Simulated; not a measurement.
Z-matrix (Å, degrees):
```
C
C 1 1.324
H 1 1.081 2 120.2
H 1 1.079 2 120.1 3 -180.0
F 2 1.336 1 121.1 3 0.0
C 2 1.450 1 125.2 3 -180.0
F 6 1.337 2 115.0 1 0.0
C 6 1.333 2 127.9 1 -179.9
F 8 1.307 6 122.6 2 -180.0
F 8 1.303 6 125.5 2 0.0
```

Charge 0, multiplicity 1.

Question: List the PBE/def2-TZVPP orbital energies in eV. (Best estimate.)

Answer: The calculation gave: Occupied: -661.82, -661.79, -661.08, -660.84, -273.88, -271.90, -271.83, -269.15, -33.20, -31.65, -31.41, -31.20, -20.66, -19.33, -16.72, -15.61, -14.91, -14.67, -13.57, -13.55, -12.10, -11.93, -11.43, -11.35, -11.15, -10.76, -10.47, -10.21, -9.08, -7.45, -5.90. Lowest empty: -1.96, -0.05, 0.96, 1.13, 1.49, 1.90, 2.94, 3.43.
